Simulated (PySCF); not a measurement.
Positional isomers: cyclohexane boryl+boryl. Isolated molecules, 0 K electronic values unless said otherwise. One relaxed conformer stands for each flexible species; it need not be the lowest. Strings in code marks are SMILES.

The LUMO from two functionals at the same geometries (B3LYP-D3(BJ)/def2-SVP), both in PySCF: PBE-D3(BJ)/def2-TZVP and B3LYP-D3(BJ)/def2-TZVP. B3LYP has the VWN-RPA correlation part, as in Gaussian. 

| species | PBE-D3(BJ)/def2-TZVP (eV) |
|---|---|
| `BC1(CCCCC1)B` | -3.44 |
| `B[C@H]1CC[C@@H](B)CC1` | -2.32 |
| `C1C[C@H](B)CC[C@H]1B` | -2.28 |
| `B[C@@H]1CCC[C@H](B)C1` | -2.43 |
| `B[C@@H]1CCCC[C@@H]1B` | -2.39 |
| `B[C@@H]1CCCC[C@H]1B` | -2.36 |

Problem. What does B3LYP-D3(BJ)/def2-TZVP give for each?

Solution. 
- `BC1(CCCCC1)B`: -2.66
- `B[C@H]1CC[C@@H](B)CC1`: -1.53
- `C1C[C@H](B)CC[C@H]1B`: -1.48
- `B[C@@H]1CCC[C@H](B)C1`: -1.63
- `B[C@@H]1CCCC[C@@H]1B`: -1.58
- `B[C@@H]1CCCC[C@H]1B`: -1.54
Over these rows, drawn at random from the members with no instability flagged (it was tested for open shells, ions and some series alone), PBE minus B3LYP-D3(BJ): mean -0.80 eV, from -0.82 eV to -0.78 eV.
